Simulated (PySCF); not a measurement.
Two-dimensional NMR puzzle

Compound of formula C$_{7}$H$_{10}$N$_{2}$Si. Correlations simulated from computed shifts and the bond graph:

HSQC (one-bond C–H):
```csv
δH,δC
2.29,31.7
2.09,5.2
1.97,4.9
```

COSY cross peaks (H two or three bonds apart, from the bond graph; peaks can be absent where the dihedral angle is near 90°):
```csv
δH,δH
5.18,2.09
```

HMBC (two and three bonds, from the bond graph):
```csv
δH,δC
5.18,"157.4, 79.4, 5.2"
2.29,"157.4, 119.6"
2.09,"81.5, 79.4"
1.97,"81.5, 79.4"
```

Carbons without hydrogens: δ 157.4, 119.6, 81.5, 79.4.

Single conformer, non-relativistic, equivalent nuclei averaged, gas phase. GFN2-xTB geometry; shieldings: GIAO PBE0/pcSseg-1; PySCF 2.14.0 with density-fitted response routines.

Chemical shifts δ = σref − σ; ¹H (σref 31.72) and ¹³C (σref 186.93) vs TMS, all at this level.

Exchangeable hydrogens are left out of these lists.

Assemble the structure.

## Answers

SMILES CC#CC[SiH2]/N=C(\C)C#N.

Atoms are numbered as in `[CH3:1][C:2]#[C:3][CH2:4][SiH2:5]/[N:6]=[C:7](\[CH3:8])[C:9]#[N:10]`. Each H is labelled by its parent atom.

1. δC 157.4 is C7, a C=N carbon.
2. δC 119.6 is C9, a nitrile carbon.
3. δC 81.5 is C2, an alkyne carbon.
4. δC 79.4 is C3, an alkyne carbon.
5. δC 31.7 is C8, a methyl carbon (δH 2.29).
6. δC 5.2 is C4, a propargylic sp3 CH2 bonded to Si (δH 2.09).
7. δC 4.9 is C1, a propargylic methyl carbon (δH 1.97).
8. HMBC from δH 5.18 reaches the proton-free carbons C7, C3.
9. HMBC from δH 2.29 reaches the proton-free carbons C7, C9.
10. HMBC from δH 2.09 reaches the proton-free carbons C2, C3.
11. HMBC from δH 1.97 reaches the proton-free carbons C2, C3.
12. COSY links 5.18–2.09.

This is the structure that produced the data.

Shifts are as computed. Against solution values, carbons near 30 ppm lie about +3 ppm off and those near 130 ppm about +5 ppm. Of 1211 compounds with measured shifts, 218 miss one by over three times the rms of a fit or turn the order of signals round; such compounds aren't used in these exercises.

The PBE0/pcSseg-1 NMR shielding run behind this (20 atoms in its input) needed 51 s of wall time on one thread of Arm Neoverse V1, with a peak memory of 1 GiB. The host was shared, so the time is rough.
